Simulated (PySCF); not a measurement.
Metal–ligand bonds in Zr(F)3–Y. Isolated molecules, 0 K electronic values unless said otherwise. One relaxed conformer stands for each flexible species; it need not be the lowest. Multiplicities are imposed; where one is given, others were not computed. Strings in code marks are SMILES.

The HOMO from two functionals at the same geometries (TPSS-D3(BJ)/def2-SVP), both in PySCF: PBE-D3(BJ)/def2-TZVP and TPSSh-D3(BJ)/def2-TZVP. 

| species | PBE-D3(BJ)/def2-TZVP (eV) | TPSSh-D3(BJ)/def2-TZVP (eV) |
|---|---|---|
| Y = Cl ([Zr(F)3(Cl)]) | -8.53 | -9.21 |
| Y = F ([Zr(F)4]) | -10.14 | -11.06 |
| Y = Br ([Zr(F)3(Br)]) | -7.95 | -8.57 |
| Y = OH | -8.48 | -9.26 |
| Y = NH2 ([Zr(F)3(NH2)]) | -6.72 | -7.35 |
| Y = CH3 ([Zr(F)3(CH3)]) | -7.06 | -7.65 |
| Y = OCH3 | -7.57 | -8.30 |
| Y = N(CH3)2 ([Zr(F)3(N(CH3)2)]) | -5.78 | -6.36 |

Over these rows, drawn at random from the members with no instability flagged (it was tested for open shells, ions and some series alone), PBE minus TPSSh-D3(BJ): mean +0.69 eV, from +0.57 eV to +0.92 eV.
